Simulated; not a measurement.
Reactions of BFH3InO, SMILES `O[B](F)[InH2]`.

Computed with an electronic-structure code on PBE0-D4/def2-TZVP structures; ΔE is electronic, products minus reactants. CCSD(T)/CBS is the MP2 limit (def2-TZVPP, def2-QZVPP) plus CCSD(T) − MP2 in def2-TZVPP, frozen cores. This one scheme is used for every species. def2 core potentials past Kr. For Ge, In, Se outer-core shells are correlated without core-valence functions, which leaves a few kJ/mol of doubt a bond. Scalar relativity is left out up to krypton. Each species was taken in one conformer, which may not be the lowest. Close contacts that the SMILES don't draw, and that count in the energies: S···B 2.08 Å in `B[SiH](F)S`; S···B 2.09 Å in `B[SiH](F)[S][InH2]`.

```
                                                                   reaction  CCSD(T)/CBS(def2) (kJ/mol)
                             `O[B](F)[InH2]` + CH₃OH → `C[O][InH2]` + `OBF`                           ?
                                `O[B](F)[InH2]` + H₂O → `OB(O)F` + `[InH3]`                           ?
          `O[B](F)[InH2]` + `[SiH3][SiH3]` → `OB(F)[SiH2][SiH3]` + `[InH3]`                           1
                   `O[B](F)[InH2]` + `CC(C)N` → `NB(O)F` + `C[CH](C)[InH2]`                        -140
                    `O[B](F)[InH2]` + `O[SiH3]` → `O[SiH2]B(O)F` + `[InH3]`                          11
                         `O[B](F)[InH2]` + `C[SeH]` → `C[Se][InH2]` + `OBF`                        -144
`O[B](F)[InH2]` + `[SiH3][GeH2][Cl]` → `O[B](F)[GeH2][SiH3]` + `[Cl][InH2]`                         -79
             `O[B](F)[InH2]` + `C=COC(C)C` → `CC(C)OB(O)F` + `C=[CH][InH2]`                           ?
  `O[B](F)[InH2]` + `CO[SiH2]O[SiH3]` → `CO[SiH2]B(O)F` + `[SiH3][O][InH2]`                          62
              `O[B](F)[InH2]` + `B[SiH](F)S` → `B[SiH](F)[S][InH2]` + `OBF`                        -172
```

Q: Fill in the missing values. (An estimate is asked.)

A: The calculation gave: `O[B](F)[InH2]` + CH₃OH → `C[O][InH2]` + `OBF`: -64.5 kJ/mol; `O[B](F)[InH2]` + H₂O → `OB(O)F` + `[InH3]`: -137.9 kJ/mol; `O[B](F)[InH2]` + `C=COC(C)C` → `CC(C)OB(O)F` + `C=[CH][InH2]`: -182.3 kJ/mol.

Largest T1 diagnostic: 0.017, for `C[O][InH2]`.

Wall times of runs on species here (3 to 16 atoms): PBE0-D4/def2-TZVPP single point (27 runs), 0.2 to 14 s each on 2 to 4 threads, plus one NVIDIA H100 GPU for 2 of the runs; MP2/def2-QZVPP single point (22 runs), 4.3 to 62 s each on 2 to 4 threads, plus one NVIDIA H100 GPU for 3 of the runs; CCSD(T)/def2-QZVPP single point (5 runs), 1.4 to 87 s each on 2 to 4 threads; PBE0-D4/def2-TZVP vibrational analysis (23 runs), 0.8 s to 10 min each on 2 to 4 threads, plus one NVIDIA H100 GPU for one of the runs. They ran on various AMD EPYC, Arm Neoverse and Intel Xeon processors (where recorded). Some hosts and some GPUs were shared with other jobs. The program was a development build.
